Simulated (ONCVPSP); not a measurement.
LDA (Perdew-Zunger) ONCV dataset for Cm, fully relativistic all-electron reference.

```json
{
  "Element": "Cm (Z = 96)",
  "Generator": "ONCVPSP 4.0.1",
  "Type": "optimised norm-conserving Vanderbilt (ONCV)",
  "Functional": "LDA (Perdew-Zunger)",
  "Relativity": "fully relativistic",
  "Frozen core": "[Xe] 4f14 5d10",
  "Valence charge": "18",
  "Reference configuration": "5f7 6s2 6p6 6d1 7s1.5 7p0.5",
  "Partial waves": "6s+7s: rc 2.50 bohr, ncon 4, nbas 8, qcut 5.2 1/bohr, 2 projectors; 6p+7p: rc 2.35 bohr, ncon 3, nbas 7, qcut 6.7 1/bohr, 2 projectors; 6d: rc 2.45 bohr, ncon 4, nbas 9, qcut 3.7 1/bohr, 2 projectors, debl 2.8 Ha; 5f: rc 1.40 bohr, ncon 5, nbas 10, qcut 14.6 1/bohr, 2 projectors, debl 1.4 Ha",
  "Local potential": "polynomial inside 1.10 bohr (lpopt 5, dvloc0 0 Ha)",
  "Core correction": "Teter function, fcfact 5.25, rcfact 1.5"
}
```

Open shells are filled in proportion to 2j + 1.

Results:

```
Cutoffs needed             : 67 Ha and 78 Ha (the cutoffs (Ha) at which the residual kinetic energy of the hardest occupied pseudo-wave falls to 1 and 0.1 mHa per electron)
Ghost test                 : ghosts flagged at negative energy: s at -213.5 eV, p3/2 at -75.5 eV, p1/2 at -11.5 eV; GHOST(+) flagged for d5/2 at 82.0 eV, d3/2 at 96.9 eV; a true bound ghost makes a file unfit for plane-wave use
Largest excitation error   : -13 meV (all-electron minus pseudo) for 5f7 6s2 6p6 6d2 7s0 7p0, out of 4 test configurations
rms error of d²Exc/dni dnj : 5.64 mHa without and 2.16 mHa with the model core
```

Generation and tests took about 28 s on one core of a shared server CPU.
